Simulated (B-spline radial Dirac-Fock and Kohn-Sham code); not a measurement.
Binding energies of Pt⁴⁺

System: platinum as Pt⁴⁺, 1s2 2s2 2p6 3s2 3p6 3d10 4s2 4p6 4d10 4f14 5s2 5p6 5d6, inside a Watson sphere of charge -4 and radius 2.7 Å (a model of the Madelung potential; inside it an electron's potential energy is raised by 21.3 eV); nuclear rms radius 5.427 fm (A = 195).

Input file task.json (cfg lists n, l and occupation; rrms is the nuclear radius in fm):

```json
{"items": [{
  "Z": 78,
  "q": 4,
  "cfg": [[1, 0, 2], [2, 0, 2], [2, 1, 6], [3, 0, 2], [3, 1, 6], [3, 2, 10], [4, 0, 2], [4, 1, 6], [4, 2, 10], [4, 3, 14], [5, 0, 2], [5, 1, 6], [5, 2, 6]],
  "A": 195,
  "rrms": 5.427,
  "watson": [-4, 2.7],
  "do": ["binding"]
}]}
```

Command: `python xray_run.py task.json out`

The computed values come from a B-spline atomic structure program: Dirac-Fock energy differences between relaxed states, corrected for Breit and QED terms. Correlation energy is missing from these numbers. Energies are counted from the vacuum level.

All terms are in eV, carry their sign (relaxation lowers the binding energy) and add up to the binding energy; ⟨r⟩ is the mean radius of the orbital in the initial state.

```csv
subshell,−ε (Koopmans),relaxation,Breit,self-energy,vacuum polarisation,binding energy,⟨r⟩ (bohr)
1s,78939.8,-90.31,-273.04,-180.03,36.25,78432.7,0.017
2s,14036.4,-53.65,-31.18,-26.63,5.05,13930.0,0.072
2p1/2,13426.1,-58.40,-51.61,-0.59,0.29,13315.8,0.059
2p3/2,11694.1,-54.79,-30.55,-2.10,-0.17,11606.4,0.068
3s,3387.0,-29.64,-5.72,-6.16,1.14,3346.6,0.186
3p1/2,3114.6,-30.80,-9.81,-0.27,0.07,3073.8,0.177
3p3/2,2728.5,-28.83,-5.35,-0.53,-0.05,2693.7,0.192
3d3/2,2281.0,-31.81,-4.25,0.43,-0.05,2245.3,0.168
3d5/2,2198.6,-31.11,-2.70,0.21,-0.05,2164.9,0.172
4s,787.6,-11.74,-1.17,-1.52,0.28,773.5,0.415
4p1/2,671.1,-11.64,-2.05,-0.05,0.02,657.4,0.418
4p3/2,578.0,-10.45,-0.96,-0.11,-0.01,566.5,0.450
4d3/2,387.1,-10.30,-0.57,0.11,-0.01,376.3,0.461
4d5/2,369.5,-9.90,-0.24,0.06,-0.01,359.4,0.472
4f5/2,123.8,-9.36,0.13,0.07,-0.01,114.6,0.508
4f7/2,120.1,-9.15,0.25,0.06,-0.01,?,0.514
5s,149.6,-2.39,-0.19,-0.29,0.05,146.7,0.959
5p1/2,109.4,-2.09,-0.30,0.00,0.00,107.0,1.031
5p3/2,93.36,-1.71,-0.11,-0.01,0.00,91.53,1.115
5d,38.24,-0.94,0.00,0.01,0.00,37.31,1.440
```

Q: Which binding energy belongs in the row of 4f7/2?

A: 111.3 eV, the sum of the terms in that row (to rounding).

For the deepest level, K (1s), the Breit terms make up -0.348 % of the binding energy, QED -0.183 % and orbital relaxation -0.115 %.

Spin-orbit splittings: 2p 1709.4 eV, 3p 380.1 eV, 3d 80.39 eV, 4p 90.85 eV, 4d 16.86 eV, 4f 3.31 eV, 5p 15.49 eV.
